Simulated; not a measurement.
Relaxation of [FeCp(C6H5CCH)]+ (C13H11Fe⁺) with UKS r2SCAN-D4/def2-SVP.

```sh
$ dft run in.yaml --threads 2 --pin off --events-out ev --progress --plain --max-ram 32768MiB --backend cuda --devices 0, --max-vram 18GiB
```

```yaml
crystal:
  periodic: [false, false, false]
  atoms:
    - {symbol: Fe, position_ang: [0.142582, 0.362208, 0.172198]}
    - {symbol: C, position_ang: [0.640405, 1.411615, 1.866943]}
    - {symbol: C, position_ang: [1.326649, 0.157707, 1.836243]}
    - {symbol: C, position_ang: [0.346100, -0.882064, 1.787085]}
    - {symbol: C, position_ang: [-0.945994, -0.270995, 1.788194]}
    - {symbol: C, position_ang: [-0.764331, 1.146819, 1.837659]}
    - {symbol: H, position_ang: [1.106864, 2.397584, 1.884259]}
    - {symbol: H, position_ang: [2.408732, 0.019426, 1.823898]}
    - {symbol: H, position_ang: [0.546211, -1.952700, 1.720639]}
    - {symbol: H, position_ang: [-1.900842, -0.795347, 1.726388]}
    - {symbol: H, position_ang: [-1.557514, 1.895719, 1.827789]}
    - {symbol: C, position_ang: [-0.371223, -0.948072, -1.377737]}
    - {symbol: C, position_ang: [-0.891471, -2.271198, -1.317853]}
    - {symbol: C, position_ang: [-1.334666, -3.403187, -1.292353]}
    - {symbol: C, position_ang: [-1.249788, 0.182334, -1.359318]}
    - {symbol: C, position_ang: [-0.727661, 1.497314, -1.336325]}
    - {symbol: C, position_ang: [0.674066, 1.710835, -1.318975]}
    - {symbol: C, position_ang: [1.554794, 0.599824, -1.335653]}
    - {symbol: C, position_ang: [1.041757, -0.718447, -1.358759]}
    - {symbol: H, position_ang: [-1.728748, -4.405794, -1.282183]}
    - {symbol: H, position_ang: [-2.327060, 0.014463, -1.289856]}
    - {symbol: H, position_ang: [-1.410189, 2.346482, -1.248721]}
    - {symbol: H, position_ang: [1.072286, 2.723579, -1.220701]}
    - {symbol: H, position_ang: [2.632751, 0.756788, -1.245785]}
    - {symbol: H, position_ang: [1.716299, -1.574893, -1.287083]}
basis:
  gaussian: {orbitals: def2-SVP}
total_charge: 1
magnetization: {spin_polarized: true, initial_magnetization: 2}
hamiltonian: {xc: r2scan, dispersion: d4}
scf: {lower_state_search: "off"}
output: {orbitals: {seedname: orbitals}}
relax: {f_tol: 0.03, max_steps: 70}
```

Run time 49 s (2 threads of AMD EPYC 7R13 on a shared host and a share (18 GiB) of an NVIDIA H100 80GB HBM3), peak host memory 0.99 GiB.

Positions (Å) and forces (eV/Å) at steps 1, 2, 3, 4, 5, 6, 7, 8, 10 of 10:

```xyz
25
step=1 energy=-48017.2479 eV
Fe    0.143    0.362    0.172    0.005    0.147   -0.640
C     0.640    1.412    1.867    0.062    0.394    1.530
C     1.327    0.158    1.836    0.166    0.512    0.004
C     0.346   -0.882    1.787   -0.804   -0.531    0.898
C    -0.946   -0.271    1.788    0.194   -1.022    0.672
C    -0.764    1.147    1.838    0.418    0.626    0.087
H     1.107    2.398    1.884   -0.001   -0.010    0.009
H     2.409    0.019    1.824    0.004   -0.008    0.003
H     0.546   -1.953    1.721    0.017    0.016    0.015
H    -1.901   -0.795    1.726   -0.002    0.022    0.015
H    -1.558    1.896    1.828   -0.011   -0.006    0.005
C    -0.371   -0.948   -1.378   -0.222   -0.576   -1.381
C    -0.891   -2.271   -1.318    0.111    0.270   -0.065
C    -1.335   -3.403   -1.292   -0.057   -0.133    0.049
C    -1.250    0.182   -1.359   -0.179   -0.612    0.040
C    -0.728    1.497   -1.336    0.245    0.556    0.039
C     0.674    1.711   -1.319    0.139    0.327   -1.098
C     1.555    0.600   -1.336    0.201    0.588    0.033
C     1.042   -0.718   -1.359   -0.295   -0.576    0.039
H    -1.729   -4.406   -1.282    0.002    0.001    0.003
H    -2.327    0.014   -1.290   -0.004    0.030   -0.055
H    -1.410    2.346   -1.249   -0.016   -0.016   -0.064
H     1.072    2.724   -1.221    0.002    0.005   -0.018
H     2.633    0.757   -1.246    0.002   -0.022   -0.064
H     1.716   -1.575   -1.287    0.023    0.019   -0.055
25
step=2 energy=-48017.6564 eV
Fe    0.144    0.366    0.180   -0.071   -0.008   -0.034
C     0.642    1.418    1.969    0.041    0.178    0.647
C     1.327    0.170    1.869    0.042    0.316    0.351
C     0.343   -0.877    1.864   -0.351   -0.244    0.285
C    -0.939   -0.271    1.855    0.088   -0.491    0.228
C    -0.755    1.156    1.874    0.283    0.340    0.309
H     1.108    2.404    2.009    0.007    0.005   -0.053
H     2.410    0.032    1.857    0.000   -0.012    0.037
H     0.545   -1.948    1.817    0.034    0.009   -0.005
H    -1.895   -0.795    1.809   -0.016    0.032    0.009
H    -1.549    1.905    1.865   -0.014   -0.013    0.036
C    -0.374   -0.954   -1.466   -0.129   -0.324   -0.594
C    -0.893   -2.275   -1.394    0.057    0.131   -0.179
C    -1.337   -3.407   -1.350   -0.017   -0.033    0.030
C    -1.252    0.172   -1.372    0.013   -0.431   -0.075
C    -0.728    1.494   -1.356    0.311    0.327   -0.121
C     0.672    1.706   -1.405    0.030    0.072   -0.671
C     1.552    0.597   -1.356   -0.001    0.460   -0.120
C     1.036   -0.727   -1.371   -0.307   -0.314   -0.071
H    -1.731   -4.410   -1.322    0.001    0.000    0.003
H    -2.330    0.005   -1.320    0.002    0.028   -0.003
H    -1.411    2.345   -1.297   -0.008   -0.023    0.004
H     1.072    2.722   -1.346   -0.001   -0.002   -0.014
H     2.632    0.755   -1.295   -0.010   -0.023    0.003
H     1.711   -1.584   -1.316    0.017    0.022   -0.004
25
step=3 energy=-48017.8687 eV
Fe    0.145    0.373    0.210    0.031    0.063    0.035
C     0.652    1.443    2.102    0.029    0.005   -0.031
C     1.329    0.198    1.989    0.033   -0.037    0.034
C     0.345   -0.861    1.955    0.181   -0.033   -0.023
C    -0.926   -0.261    1.941   -0.155    0.108   -0.006
C    -0.735    1.177    1.984   -0.080   -0.010    0.040
H     1.120    2.430    2.115   -0.008   -0.026    0.080
H     2.411    0.058    1.999    0.004   -0.016   -0.009
H     0.558   -1.931    1.904    0.029    0.017    0.035
H    -1.886   -0.777    1.898   -0.009    0.034    0.022
H    -1.532    1.922    1.994   -0.019   -0.012   -0.008
C    -0.383   -0.973   -1.577   -0.023   -0.055    0.534
C    -0.900   -2.289   -1.519   -0.055   -0.145   -0.240
C    -1.345   -3.423   -1.462    0.026    0.075   -0.003
C    -1.251    0.148   -1.397    0.089    0.033   -0.202
C    -0.723    1.479   -1.407    0.050   -0.038   -0.179
C     0.665    1.690   -1.553    0.014    0.032    0.296
C     1.537    0.590   -1.406   -0.061    0.002   -0.181
C     1.016   -0.744   -1.395   -0.041    0.085   -0.205
H    -1.739   -4.425   -1.419    0.004    0.007   -0.009
H    -2.330   -0.013   -1.348   -0.002    0.022    0.034
H    -1.408    2.330   -1.363   -0.015   -0.030    0.027
H     1.066    2.710   -1.542   -0.025   -0.063   -0.103
H     2.618    0.746   -1.360   -0.011   -0.033    0.027
H     1.696   -1.597   -1.344    0.016    0.015    0.033
25
step=4 energy=-48017.8967 eV
Fe    0.149    0.383    0.219    0.031    0.069    0.193
C     0.657    1.459    2.131    0.024    0.042   -0.086
C     1.337    0.216    2.011   -0.024   -0.007    0.037
C     0.355   -0.844    1.980    0.034    0.004   -0.065
C    -0.920   -0.244    1.965   -0.016    0.032   -0.039
C    -0.730    1.194    2.005   -0.002   -0.033    0.029
H     1.124    2.445    2.173   -0.011   -0.025    0.016
H     2.419    0.075    2.022   -0.001   -0.007   -0.001
H     0.571   -1.913    1.944    0.012    0.010    0.005
H    -1.881   -0.758    1.932   -0.003    0.015    0.001
H    -1.529    1.938    2.017   -0.007   -0.007   -0.002
C    -0.390   -0.990   -1.540   -0.007   -0.025    0.032
C    -0.909   -2.309   -1.542    0.002    0.003   -0.052
C    -1.354   -3.443   -1.532    0.016    0.048    0.004
C    -1.254    0.138   -1.399    0.081   -0.011   -0.007
C    -0.726    1.468   -1.425    0.026   -0.072   -0.028
C     0.662    1.681   -1.558    0.006    0.017    0.001
C     1.532    0.579   -1.425   -0.068   -0.041   -0.025
C     1.011   -0.754   -1.399   -0.069    0.046   -0.011
H    -1.749   -4.447   -1.527    0.012    0.028   -0.018
H    -2.334   -0.018   -1.344   -0.002    0.018    0.006
H    -1.413    2.317   -1.387   -0.016   -0.019   -0.002
H     1.063    2.700   -1.596   -0.028   -0.071    0.011
H     2.613    0.732   -1.385   -0.002   -0.026   -0.003
H     1.694   -1.604   -1.342    0.014    0.011    0.005
25
step=5 energy=-48017.9022 eV
Fe    0.153    0.390    0.233    0.012    0.035    0.080
C     0.661    1.474    2.138    0.004    0.001   -0.016
C     1.342    0.231    2.024   -0.021    0.013    0.003
C     0.362   -0.830    1.991    0.014    0.014   -0.033
C    -0.914   -0.231    1.977    0.004    0.023   -0.024
C    -0.726    1.206    2.017    0.013   -0.021   -0.003
H     1.127    2.460    2.188   -0.006   -0.013   -0.005
H     2.425    0.091    2.035   -0.001   -0.002    0.001
H     0.581   -1.899    1.960    0.007    0.005   -0.001
H    -1.876   -0.745    1.947   -0.002    0.007   -0.002
H    -1.527    1.948    2.028   -0.002   -0.003    0.000
C    -0.394   -0.999   -1.530   -0.022   -0.061   -0.047
C    -0.913   -2.317   -1.565    0.016    0.039    0.016
C    -1.359   -3.450   -1.582   -0.008   -0.014    0.001
C    -1.255    0.128   -1.390    0.032   -0.005    0.013
C    -0.728    1.456   -1.426    0.007   -0.013    0.000
C     0.659    1.669   -1.561   -0.002   -0.001   -0.006
C     1.526    0.567   -1.427   -0.013   -0.009    0.003
C     1.005   -0.763   -1.390   -0.029    0.016    0.011
H    -1.754   -4.453   -1.603    0.011    0.027   -0.019
H    -2.336   -0.025   -1.333   -0.001    0.009    0.003
H    -1.418    2.304   -1.395   -0.005   -0.007    0.004
H     1.060    2.687   -1.610   -0.014   -0.036    0.011
H     2.609    0.716   -1.395   -0.001   -0.010    0.004
H     1.690   -1.613   -1.334    0.007    0.006    0.002
25
step=6 energy=-48017.9042 eV
Fe    0.155    0.395    0.243    0.001   -0.001   -0.017
C     0.664    1.488    2.141    0.003   -0.002    0.009
C     1.348    0.247    2.030   -0.001    0.015    0.000
C     0.371   -0.817    1.997    0.000    0.001   -0.010
C    -0.908   -0.221    1.983    0.000    0.003   -0.006
C    -0.723    1.217    2.022    0.002   -0.004   -0.002
H     1.127    2.475    2.189    0.000    0.002   -0.007
H     2.431    0.109    2.040    0.000    0.001    0.002
H     0.594   -1.884    1.968    0.001    0.001    0.000
H    -1.869   -0.736    1.954    0.000    0.000    0.000
H    -1.526    1.956    2.029    0.001    0.000    0.002
C    -0.398   -1.008   -1.526   -0.023   -0.059   -0.045
C    -0.918   -2.324   -1.583   -0.001   -0.003    0.039
C    -1.365   -3.456   -1.623    0.000    0.006   -0.004
C    -1.258    0.119   -1.380    0.004    0.004    0.012
C    -0.730    1.446   -1.421   -0.005    0.016    0.008
C     0.656    1.658   -1.559   -0.004   -0.009    0.005
C     1.522    0.555   -1.421    0.015    0.006    0.009
C     0.999   -0.774   -1.381   -0.001    0.004    0.012
H    -1.760   -4.458   -1.666    0.007    0.016   -0.014
H    -2.338   -0.032   -1.321   -0.001    0.002    0.001
H    -1.421    2.293   -1.390    0.002    0.000    0.000
H     1.058    2.673   -1.611    0.001    0.001    0.004
H     2.605    0.700   -1.389   -0.001    0.001    0.000
H     1.685   -1.623   -1.323    0.001    0.000    0.001
25
step=7 energy=-48017.7766 eV rejected
Fe    0.153    0.387    0.242    0.076    0.152   -0.089
C     0.667    1.494    2.146   -0.183    0.017   -0.063
C     1.348    0.258    2.027    0.019   -0.310    0.059
C     0.371   -0.817    1.995    0.061    0.279   -0.060
C    -0.910   -0.223    1.976    0.176    0.024    0.049
C    -0.721    1.212    2.019   -0.031    0.138    0.016
H     1.128    2.485    2.198   -0.063   -0.094   -0.012
H     2.430    0.117    2.040    0.018    0.007   -0.007
H     0.598   -1.880    1.961    0.042   -0.118    0.009
H    -1.869   -0.739    1.937   -0.042   -0.004    0.025
H    -1.525    1.949    2.028   -0.025    0.023   -0.008
C    -0.415   -1.053   -1.504    0.924    2.389    0.319
C    -0.927   -2.340   -1.499    0.870    2.205   -0.028
C    -1.363   -3.437   -1.625   -1.123   -2.850   -0.215
C    -1.260    0.115   -1.366    0.325   -0.354   -0.057
C    -0.731    1.453   -1.427   -0.128   -0.632    0.039
C     0.653    1.651   -1.570    0.145    0.125    0.025
C     1.526    0.555   -1.427   -0.405   -0.462    0.010
C     0.999   -0.784   -1.370   -0.473    0.028   -0.049
H    -1.750   -4.421   -1.746   -0.200   -0.490   -0.010
H    -2.338   -0.028   -1.300   -0.136    0.012    0.026
H    -1.420    2.302   -1.400    0.010   -0.049   -0.002
H     1.056    2.664   -1.628    0.031    0.066   -0.009
H     2.607    0.704   -1.400    0.027   -0.022    0.000
H     1.690   -1.624   -1.307    0.084   -0.079    0.033
25
step=8 energy=-48017.9043 eV
Fe    0.156    0.395    0.241    0.012    0.031    0.063
C     0.662    1.498    2.145    0.007   -0.010   -0.016
C     1.352    0.261    2.032   -0.006   -0.004   -0.011
C     0.380   -0.808    1.994   -0.009    0.014   -0.015
C    -0.902   -0.217    1.985    0.001   -0.004   -0.021
C    -0.723    1.220    2.024   -0.003   -0.016    0.000
H     1.120    2.487    2.193    0.002    0.007    0.001
H     2.436    0.128    2.048   -0.019    0.004   -0.016
H     0.606   -1.873    1.954    0.013   -0.016    0.030
H    -1.860   -0.738    1.954   -0.002    0.006    0.005
H    -1.529    1.957    2.037    0.006   -0.011   -0.011
C    -0.403   -1.015   -1.527    0.000    0.012    0.017
C    -0.924   -2.329   -1.584    0.003    0.011   -0.003
C    -1.372   -3.460   -1.641   -0.002   -0.003    0.000
C    -1.259    0.115   -1.377   -0.010   -0.006   -0.003
C    -0.730    1.442   -1.420   -0.008   -0.006    0.002
C     0.657    1.650   -1.556    0.013    0.015   -0.015
C     1.522    0.546   -1.419   -0.001   -0.007    0.004
C     0.995   -0.781   -1.375    0.002   -0.005    0.001
H    -1.768   -4.460   -1.701   -0.006   -0.013   -0.004
H    -2.339   -0.033   -1.316   -0.009    0.002   -0.005
H    -1.419    2.290   -1.389    0.000    0.002    0.004
H     1.060    2.665   -1.605    0.003    0.003   -0.002
H     2.605    0.690   -1.387    0.003    0.000    0.005
H     1.678   -1.631   -1.311    0.010   -0.006   -0.009
25
step=10 energy=-48017.9051 eV
Fe    0.156    0.393    0.246   -0.003   -0.010   -0.010
C     0.659    1.504    2.138    0.003   -0.001    0.000
C     1.353    0.269    2.031    0.006    0.007   -0.002
C     0.386   -0.805    2.002   -0.006    0.004    0.003
C    -0.898   -0.220    1.991    0.000   -0.001    0.001
C    -0.726    1.218    2.022   -0.002   -0.005    0.004
H     1.112    2.495    2.179   -0.001    0.000   -0.001
H     2.438    0.141    2.040    0.001    0.001    0.001
H     0.620   -1.870    1.979    0.000    0.002    0.000
H    -1.855   -0.744    1.967    0.000   -0.001   -0.001
H    -1.535    1.951    2.027   -0.001   -0.001    0.001
C    -0.405   -1.016   -1.525    0.008    0.018    0.005
C    -0.929   -2.329   -1.590    0.001    0.004    0.005
C    -1.379   -3.458   -1.656   -0.006   -0.013   -0.004
C    -1.259    0.115   -1.373    0.000   -0.002   -0.002
C    -0.728    1.441   -1.416    0.002   -0.002    0.001
C     0.659    1.647   -1.553    0.001    0.002    0.002
C     1.522    0.542   -1.414   -0.002   -0.001    0.001
C     0.993   -0.785   -1.373   -0.002   -0.002   -0.002
H    -1.776   -4.457   -1.726   -0.001   -0.001    0.000
H    -2.340   -0.031   -1.314    0.000    0.000    0.000
H    -1.415    2.290   -1.384    0.001    0.000    0.000
H     1.065    2.662   -1.604    0.001    0.001   -0.001
H     2.605    0.684   -1.381    0.000    0.000    0.000
H     1.676   -1.636   -1.313   -0.001   -0.001    0.000
```

At r2SCAN-D4/def2-SVP a singlet of charge 1 lies 1.38 eV below the triplet, each at its own geometry.
